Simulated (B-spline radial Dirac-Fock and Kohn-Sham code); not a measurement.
Electron momentum distribution of Bh: Compton profiles

System: atomic bohrium in the configuration [Rn] 5f14 6d6 7s1 (an excited configuration).

The run's input, task.json:

```json
{"items": [{
  "Z": 107,
  "q": 0,
  "cfg": [[1, 0, 2], [2, 0, 2], [2, 1, 6], [3, 0, 2], [3, 1, 6], [3, 2, 10], [4, 0, 2], [4, 1, 6], [4, 2, 10], [4, 3, 14], [5, 0, 2], [5, 1, 6], [5, 2, 10], [5, 3, 14], [6, 0, 2], [6, 1, 6], [6, 2, 6], [7, 0, 1]],
  "A": 270,
  "rrms": 5.9733,
  "do": ["scatter"],
  "s": [0.0, 0.05, 0.1, 0.15, 0.2, 0.25, 0.3, 0.35, 0.4, 0.45, 0.5, 0.6, 0.7, 0.8, 0.9, 1.0, 1.1, 1.2, 1.4, 1.6, 1.8, 2.0, 2.5, 3.0, 3.5, 4.0, 5.0, 6.0],
  "pz": [0, 0.1, 0.15, 0.21, 0.31, 0.46, 0.67, 0.98, 1.4, 2.1, 3.1, 4.5, 6.5, 9.5, 14.0, 20.0, 30.0, 44.0, 64.0, 93.0, 140.0],
  "hv_scatter": [5000, 8047.8, 17479.3, 20000, 50000, 100000, 500000, 1000000]
}]}
```

Launch: `python xray_run.py task.json out`

The computed values come from a radial finite-basis atomic code: the impulse approximation on configuration-average Dirac-Fock orbitals. pz is in atomic units of momentum; subshell profiles are per electron, for a selection of subshells; open shells are spread over both j values by their weights.

| pz | J total | J 3d3/2 | J 4p1/2 | J 5p3/2 | J 7s1/2 |
| --- | --- | --- | --- | --- | --- |
| 0 | 12.19 | 0.0200 | 0.0553 | 0.129 | 1.33 |
| 0.1 | 12.08 | 0.0200 | 0.0553 | 0.129 | 1.23 |
| 0.15 | 11.96 | 0.0200 | 0.0553 | 0.129 | 1.12 |
| 0.21 | 11.77 | 0.0200 | 0.0553 | 0.129 | 0.949 |
| 0.31 | 11.42 | 0.0200 | 0.0553 | 0.129 | 0.649 |
| 0.46 | 10.89 | 0.0200 | 0.0553 | 0.129 | 0.295 |
| 0.67 | 10.18 | 0.0200 | 0.0553 | 0.129 | 0.0868 |
| 0.98 | 9.029 | 0.0200 | 0.0553 | 0.128 | 0.0518 |
| 1.4 | 7.487 | 0.0200 | 0.0552 | 0.123 | 0.0390 |
| 2.1 | 5.864 | 0.0200 | 0.0549 | 0.106 | 0.00850 |
| 3.1 | 4.713 | 0.0200 | 0.0533 | 0.0676 | 0.00386 |
| 4.5 | 3.299 | 0.0200 | 0.0482 | 0.0242 | 0.00171 |
| 6.5 | 2.079 | 0.0199 | 0.0353 | 0.0111 | 0.000478 |
| 9.5 | 1.376 | 0.0195 | 0.0153 | 0.00748 | 0.000244 |
| 14 | 0.7728 | 0.0176 | 0.00447 | 0.00143 | 6.32e-05 |
| 20 | 0.3995 | 0.0127 | 0.00380 | 0.00107 | 2.87e-05 |
| 30 | 0.1663 | 0.00518 | 0.00100 | 0.000161 | 6.02e-06 |
| 44 | 0.06467 | 0.00113 | 0.000225 | 8.96e-05 | 2.98e-06 |
| 64 | 0.02358 | 0.000142 | 0.000180 | 4.07e-05 | < 1e-6 |
| 93 | 0.008742 | 1.20e-05 | 6.74e-05 | 7.95e-06 | < 1e-6 |
| 140 | 0.002948 | < 1e-6 | 1.44e-05 | < 1e-6 | < 1e-6 |

J(0) = 12.19. The 6d5/2 subshell gives the largest part, 12 %.

Mean momentum ⟨p⟩ by subshell (a.u.): 1s1/2 155, 2s1/2 54.8, 2p1/2 70.1, 2p3/2 49.5, 3s1/2 26.1, 3p1/2 30.9, 3p3/2 24.8, 3d3/2 29.8, 3d5/2 28.3, 4s1/2 14.0, 4p1/2 15.8, 4p3/2 13.4, 4d3/2 15.2, 4d5/2 14.5, 4f5/2 16.2, 4f7/2 15.9, 5s1/2 7.44, 5p1/2 8.06, 5p3/2 6.87, 5d3/2 7.18, 5d5/2 6.86, 5f5/2 6.27, 5f7/2 6.10, 6s1/2 3.29, 6p1/2 3.38, 6p3/2 2.63, 6d3/2 1.96, 6d5/2 1.76, 7s1/2 0.875.
